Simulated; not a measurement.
Job for the program: R-B3LYP/def2-TZVPP on BH5S (SMILES B.S), atoms moved off the minimum.

Input:
```yaml
crystal:
  periodic: [false, false, false]
  atoms:
    - {symbol: B, position_ang: [-1.15405651, -0.61463775, -0.17804680]}
    - {symbol: H, position_ang: [-1.24981513, -1.34190603, 1.01323237]}
    - {symbol: H, position_ang: [-2.21114171, 0.27033524, -0.08280191]}
    - {symbol: H, position_ang: [-1.09099984, -1.52451636, -1.01242731]}
    - {symbol: S, position_ang: [0.50227223, 0.36892660, 0.11471372]}
    - {symbol: H, position_ang: [1.49348726, -0.62061004, 0.09015015]}
    - {symbol: H, position_ang: [0.94295626, 0.81390538, -1.35890645]}
basis:
  gaussian:
    orbitals: def2-TZVPP
hamiltonian:
  xc: {name: B3LYP}
scf: {lower_state_search: off}
output: {forces: true}
```

Output:

```
WARN dft: RAYON_NUM_THREADS=2 ignored (pool sized by the plan → 2); use --threads N
Functional definition: B3LYP
these checks for a lower state are left out or cut short: stability, starts, cluster_reference, orbital_swaps, neighbouring_geometries, increment
integrals: 0.04 GiB planned
760 factors; their error is unknown
mean field: 0.45 GiB planned
mean field evaluation 1: about -11589.3634 eV, gradient 3.0e1 eV
mean field evaluation 2: about -11586.1508 eV, gradient 4.0e1 eV
mean field evaluation 4: about -11592.6526 eV, gradient 2.2e0 eV
mean field evaluation 8: about -11592.6675 eV, gradient 3.9e-2 eV
mean field evaluation 16: about -11592.6675 eV, gradient 1.3e-5 eV
mean field -11592.66754475 eV, -426.0226744774 hartree, gradient 3.6e-6 eV, S^2 0.000000; 0 other end points of the search recorded, 0 dependent functions left out
the calculation of the forces begins
reference -11592.66779131 eV, -426.0226835381 hartree; 13, 13 occupied and 130, 130 virtual orbitals, 760 factors
Total energy: -11592.66779131 eV, -426.0226835381 hartree
Atom 0 at    -1.154057    -0.614638    -0.178047 Å, force    -2.425873    -1.157163     2.363643 eV/Å
Atom 1 at    -1.249815    -1.341906     1.013232 Å, force     0.500490     1.516874    -1.753996 eV/Å
Atom 2 at    -2.211142     0.270335    -0.082802 Å, force     2.283273    -1.449697    -0.573682 eV/Å
Atom 3 at    -1.091000    -1.524516    -1.012427 Å, force     0.048579     1.156913     0.111524 eV/Å
Atom 4 at     0.502272     0.368927     0.114714 Å, force     1.376487    -0.037973    -3.249381 eV/Å
Atom 5 at     1.493487    -0.620610     0.090150 Å, force    -0.925505     0.745447     0.066059 eV/Å
Atom 6 at     0.942956     0.813905    -1.358906 Å, force    -0.857450    -0.774402     3.035832 eV/Å
Dipole moment:     0.833281     0.282938    -0.140846 e Å
Checks for a lower state left out: stability, starts, cluster_reference, orbital_swaps, neighbouring_geometries, increment
```

Self-consistency was reached.

Cost: around 1.9 core-seconds (rough).
